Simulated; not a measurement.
One change: `[CH3][Ga]([SH])[CH2]F` becomes `[CH3][GaH][CH2]F`.

PBE0-D4/def2-TZVP geometries, multiplicity 1. Each molecule was computed in one conformer, which needn't be the lowest.

Scalar relativity is left out up to krypton.

```json
{"property": "LUMO energy (ωB97M-V/def2-TZVPP) / eV", "`[CH3][Ga]([SH])[CH2]F`": "0.81"}
{"property": "size of the dipole moment (B3LYP/def2-TZVPP) / D", "`[CH3][Ga]([SH])[CH2]F`": "1.07"}
{"property": "HOMO–LUMO gap (B3LYP/def2-TZVPP) / eV", "`[CH3][Ga]([SH])[CH2]F`": "6.20"}
{"property": "LUMO energy (PBE0/def2-TZVPP) / eV", "`[CH3][Ga]([SH])[CH2]F`": "-0.87"}
{"property": "HOMO energy (ωB97M-V/def2-TZVPP) / eV", "`[CH3][Ga]([SH])[CH2]F`": "-9.79"}
{"property": "LUMO energy (PBE/def2-TZVPP) / eV", "`[CH3][Ga]([SH])[CH2]F`": "-1.65"}
```

(1) What does the change do to each property? (Best estimate.)

Results:

(1) The program gave:
```
                                        property  `[CH3][GaH][CH2]F`  shift
           LUMO energy (ωB97M-V/def2-TZVPP) / eV                0.43  -0.38
size of the dipole moment (B3LYP/def2-TZVPP) / D                1.22   0.15
           HOMO–LUMO gap (B3LYP/def2-TZVPP) / eV                5.78  -0.42
              LUMO energy (PBE0/def2-TZVPP) / eV               -1.22  -0.35
           HOMO energy (ωB97M-V/def2-TZVPP) / eV               -9.76   0.03
               LUMO energy (PBE/def2-TZVPP) / eV               -2.02  -0.37
```

With PBE0 the HOMO rises by 0.07 eV and the LUMO falls by 0.35 eV, so the gap narrows by about 0.42 eV. PBE moves the HOMO by 0.23 eV and ωB97M-V by 0.03 eV. Dipoles are sizes alone; their direction can turn.

B3LYP here is the variant with VWN-RPA as its local correlation; programs differ in this.

Positive LUMOs are unbound, so they and the gaps depend on the basis.

Wall-clock times of runs on species here (10 to 11 atoms): PBE0-D4/def2-TZVPP single point (2 runs), 2 to 3.7 s each; wB97M-V/def2-TZVPP single point (2 runs), 6.5 to 14 s each; PBE0-D4/def2-TZVP relaxation (2 runs), 26 to 32 s each. They ran on 4 threads of Arm Neoverse V2 or Intel Xeon 6975P-C. The hosts were shared, and the program was a development build.
